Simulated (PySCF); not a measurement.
Spectra and structures to be paired. Method used: TDDFT B3LYP/def2-SVPD, vertical, gas phase, core orbitals frozen in the response (PySCF 2.14.0, density-fitted response routines). Geometries: GFN2-xTB; one conformer of each isolated species. Triplets are in the Tamm–Dancoff approximation.

A. `CCN` (C2H7N)
B. `C[SiH]1OC(=O)C(=O)O1` (C3H4O4Si)
C. `[SiH3]O[C@@H]1CCS1` (C3H8OSSi)
D. `C=CCOC(=S)O[SiH3]` (C4H8O2SSi)

Lowest singlet levels (six at most, fewer where fewer were computed) with oscillator strengths:

1. 326 nm (f 0.000); 244 nm (f 0.034); 235 nm (f 0.001); 215 nm (f 0.177); 212 nm (f 0.004); 208 nm (f 0.136); T1 3.49 eV
2. 277 nm (f 0.001); 220 nm (f 0.024); 207 nm (f 0.004); 206 nm (f 0.008); 202 nm (f 0.041); 194 nm (f 0.025); T1 4.08 eV
3. 297 nm (f 0.000); 248 nm (f 0.000); 192 nm (f 0.133); 187 nm (f 0.012); 180 nm (f 0.028); 173 nm (f 0.002); T1 3.63 eV
4. 208 nm (f 0.031); 175 nm (f 0.028); 170 nm (f 0.021); 169 nm (f 0.016); 148 nm (f 0.023); 145 nm (f 0.000); T1 5.70 eV

Problem. Which spectrum belongs to which structure?

Solution. 1 = D, 2 = C, 3 = B, 4 = A.
- A: S1 at 5.95 eV, HOMO→LUMO (96%); Löwdin shares by element: HOMO nitrogen 64%, carbon 19%, hydrogen 6% or more; LUMO carbon 41%, nitrogen 11%, hydrogen 9% or more (atoms not listed hold the other 39%); HOMO -6.59 and LUMO 0.42 eV; point group Cs, 1 of its 6 listed states under f = 0.0005.
- B: S1 at 4.17 eV, HOMO→LUMO (99%); Löwdin shares by element: HOMO oxygen 64% or more, carbon 20% or more (atoms not listed hold the other 16%); LUMO carbon 42% or more, oxygen 39% or more (atoms not listed hold the other 19%); HOMO -8.15 and LUMO -2.43 eV; point group Cs, 2 of its 6 listed states under f = 0.0005.
- C: S1 at 4.47 eV, HOMO→LUMO (94%); Löwdin shares by element: HOMO sulfur 71%, carbon 18% or more; LUMO sulfur 37%, carbon 21% or more, silicon 14% (atoms not listed hold the other 28%); HOMO -6.32 and LUMO -0.60 eV.
- D: S1 at 3.81 eV, HOMO→LUMO (100%); S1 has the pattern of n→π* at C=S; HOMO -6.32 and LUMO -1.12 eV.

Cost: 4 timed runs behind this (TDDFT B3LYP/def2-SVPD; inputs of 10 to 16 atoms) took 5.9 to 51 s of wall time each, on one thread of Arm Neoverse V1 or Arm Neoverse V2 (where recorded). Some hosts were shared with other jobs.
